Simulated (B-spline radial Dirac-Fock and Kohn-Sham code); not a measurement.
Atomic SCF run for Th⁷⁺

ΔSCF core binding energies without Breit or QED terms, calculated with a radial B-spline solver. Keys: rel is the Hamiltonian (dirac, or spin-free x2c and nr, where L3 and M5 stand for the whole 2p and 3d shells), method is hf or an exchange,correlation pair (spin-unpolarised, also for the hole states), nuc the nuclear model, radius_factor scales its radius, rmax is the box in bohr, h the logarithmic mesh step, order the B-spline order, points the quadrature points per cell, c_factor scales the speed of light, and damp, ndamp, maxit and tol steer the iteration. The run stops when the commutator error falls below 10·tol·max(1, Z/10), or the numerical noise floor, and the energy has settled to about 1e-8 Ha; the virial ratio is −V/T.

Input (task.json):

```json
{"items": [{"Z": 90, "q": 7, "cfg": [[1, 0, 2], [2, 0, 2], [2, 1, 6], [3, 0, 2], [3, 1, 6], [3, 2, 10], [4, 0, 2], [4, 1, 6], [4, 2, 10], [4, 3, 14], [5, 0, 2], [5, 1, 6], [5, 2, 10], [6, 0, 2], [6, 1, 3]], "A": 232, "rrms": 5.7848, "do": "settings", "holes": ["K", "L3", "M5"],
  "settings": [{"rel": "dirac", "method": "hf", "nuc": "fermi", "radius_factor": 1.0, "rmax": 45.0, "h": 0.3, "order": 8, "points": 10, "c_factor": 1.0, "maxit": 2, "damp": 0.5, "ndamp": 3, "tol": 1e-08}]}]}
```

Command: `python xray2_run.py task.json out`

Ground-state iterations:

```
iter   energy (Ha)        error
   1   -26487.82442514  3.28e+00
   2   -26498.86199137  3.93e-01
```

The ground state had not converged after 2 iterations, with total energy -26498.86199 Ha, virial ratio 1.82485 and highest orbital energy -88.27 eV. ΔSCF binding energies: K (1s) 110495.6 eV, L3 (2p3/2) 16517.5 eV, M5 (3d5/2) 3488.5 eV (not all states converged, so these are not final).

Question: One setting is unsound. Which, and why?

Answer: maxit ends the run before self-consistency. With the default settings (Dirac Hartree-Fock): The ground state converged in 10 iterations, with total energy -26500.22405 Ha, virial ratio 1.82735 and highest orbital energy -95.43 eV. ΔSCF binding energies: K (1s) 110416.0 eV, L3 (2p3/2) 16445.7 eV, M5 (3d5/2) 3430.6 eV.
